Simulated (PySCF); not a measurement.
Cl2Sn, charge +1, doublet, geometry from GFN2-xTB (such geometries of metal compounds can be far from the true shape) (a state made from the parent by changing its charge; the spin is typed, not shown lowest) (core potentials on Sn). Base run: DF-TPSS/def2-TZVPD in PySCF.

The PySCF input:
```python
from pyscf import gto, scf, dft
import numpy

mol = gto.M(
    atom='''
Sn    0.00755256   -0.00709993    0.44602132
Cl    1.31419946    1.64977004   -0.65225992
Cl   -1.33641287   -1.62888789   -0.65956749
''',
    basis='def2-tzvpd',
    ecp={'Sn': 'def2-tzvpd'},
    charge=1,
    spin=1,
    verbose=4,
)
print('smallest overlap eigenvalue', numpy.linalg.eigvalsh(mol.intor('int1e_ovlp'))[0])

mf = dft.UKS(mol)
mf.xc = 'tpss'
mf = mf.density_fit(auxbasis='def2-universal-jkfit')
mf.kernel()
```

Each row names what was changed in the base input (with any setting that the change needs). In the remove_linear_dep_ rows, `lindep`, which decides whether the removal is switched on at all, was set to the same value as `threshold`.

| change | ΔE vs base (µEh) | basis functions | orbitals kept | SCF cycles | outcome |
|---|---|---|---|---|---|
| base | 0.0 | 148 | 148 | 14 | converged |
| remove_linear_dep_ threshold = 1e-8 | 0.0 | 148 | 148 | 14 | converged |
| cart = on | -2942 | 170 | 170 | 14 | converged |
| remove_linear_dep_ threshold = 1e-2 | - | 148 | - | 50 | not converged |
| remove_linear_dep_ threshold = 1e-6 | 0.0 | 148 | 148 | 14 | converged |
| remove_linear_dep_ threshold = 1e-4 | 0.0 | 148 | 148 | 14 | converged |
| remove_linear_dep_ threshold = 1e-5 | 0.0 | 148 | 148 | 14 | converged |
| remove_linear_dep_ threshold = 1e-3 | 0.0 | 148 | 148 | 14 | converged |

Open shells are given as the SCF converged; they aren't shown to be the lowest states, and a large step between rows can be another state.
